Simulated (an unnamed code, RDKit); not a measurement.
Species: sum formula SiOF2, charge 0, multiplicity 1. SMILES: O=[Si](F)F

Atoms: Si1, O2, F3, F4. Bonds: Si1-O2, Si1-F3, Si1-F4.

Optimised bond lengths (Å) and angles (degrees) at several levels: UFF with RDKit; SVWN5/def2-TZVP with the unnamed code; PBE/def2-TZVP with the unnamed code; r2SCAN/def2-TZVP with the unnamed code; wB97X-V/def2-TZVP with the unnamed code.

```json
[
 {"coordinate": "Si1-O2", "UFF": "1.531", "SVWN5/def2-TZVP": "1.507", "PBE/def2-TZVP": "?", "r2SCAN/def2-TZVP": "1.506", "wB97X-V/def2-TZVP": "1.501"},
 {"coordinate": "Si1-F3", "UFF": "1.686", "SVWN5/def2-TZVP": "1.567", "PBE/def2-TZVP": "?", "r2SCAN/def2-TZVP": "1.568", "wB97X-V/def2-TZVP": "1.568"},
 {"coordinate": "O2-Si1-F3", "UFF": "120.0", "SVWN5/def2-TZVP": "127.8", "PBE/def2-TZVP": "?", "r2SCAN/def2-TZVP": "127.7", "wB97X-V/def2-TZVP": "127.7"},
 {"coordinate": "F3-Si1-F4", "UFF": "120.0", "SVWN5/def2-TZVP": "104.4", "PBE/def2-TZVP": "?", "r2SCAN/def2-TZVP": "104.7", "wB97X-V/def2-TZVP": "104.7"}
]
```

Question: Some entries are withheld; supply them.

Answer: 
- Si1-O2, PBE/def2-TZVP: 1.520
- Si1-F3, PBE/def2-TZVP: 1.586
- O2-Si1-F3, PBE/def2-TZVP: 127.7
- F3-Si1-F4, PBE/def2-TZVP: 104.6
